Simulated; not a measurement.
Question: Ionisation ladder of californium, from Cf I to Cf XXII. Each ion is in the ground configuration listed by NIST, and IE = E(next ion) - E(this ion). All-electron calculation, scalar-relativistic Kohn-Sham, LDA (Slater exchange, VWN5 correlation), spin-polarised, spherical densities, finite nucleus; open shells are filled with parallel spins first (spin-orbit coupling, left out, can overturn this in heavy ions); Fermi nuclear charge, rms radius 5.84 fm (estimated from 0.836 A^(1/3) + 0.57 fm). Program: a radial shooting solver on a logarithmic mesh with Libxc functionals.

| species | configuration | IE, Delta-SCF (eV) | -e(HOMO) (eV) | HOMO |
|---|---|---|---|---|
| Cf I | [Rn] 5f10 7s2 | 6.532 | 3.093 | 5f down |
| Cf II | [Rn] 5f10 7s1 | 12.845 | 9.687 | 5f down |
| Cf III | [Rn] 5f10 | 24.380 | 17.422 | 5f down |
| Cf IV | [Rn] 5f9 | 39.272 | 31.531 | 5f down |
| Cf V | [Rn] 5f8 | 55.509 | 47.138 | 5f down |
| Cf VI | [Rn] 5f7 | 77.503 | 68.358 | 5f up |
| Cf VII | [Rn] 5f6 | 96.348 | 86.721 | 5f up |
| Cf VIII | [Rn] 5f5 | 116.10 | 106.04 | 5f up |
| Cf IX | [Rn] 5f4 | 144.62 | 126.23 | 5f up |
| Cf X | [Hg] 5f7 6p2 | ? | 134.61 | 5f up |
| Cf XI | [Hg] 5f6 6p2 | 166.36 | 155.55 | 5f up |
| Cf XII | [Hg] 5f5 6p2 | 188.45 | 177.28 | 5f up |
| Cf XIII | [Hg] 5f4 6p2 | 211.26 | 197.08 | 6p up |
| Cf XIV | [Hg] 5f3 6p2 | 224.58 | 216.25 | 6p up |
| Cf XV | [Hg] 5f3 6p1 | 241.62 | 233.27 | 6p up |
| Cf XVI | [Hg] 5f3 | 274.65 | 262.36 | 5f up |
| Cf XVII | [Hg] 5f2 | ? | 287.10 | 5f up |
| Cf XVIII | [Hg] 5f1 | 325.31 | 312.44 | 5f up |
| Cf XIX | [Hg] | 375.00 | 365.21 | 6s |
| Cf XX | [Xe] 4f14 5d10 6s1 | 396.91 | 387.04 | 6s up |
| Cf XXI | [Xe] 4f14 5d10 | ? | 528.21 | 5d |
| Cf XXII | [Xe] 4f14 5d9 | ? | 558.79 | 5d down |

Estimate the withheld Delta-SCF values.

Answer: Cf X: 145.02 eV (NIST 152); Cf XVII: 299.68 eV (NIST 310); Cf XXI: 543.07 eV (NIST 536); Cf XXII: 573.80 eV (NIST 566).

Time and hardware: 23 timed runs behind this took 0.28 to 0.38 s of wall time each (median 0.33 s), on one thread (processor not recorded).
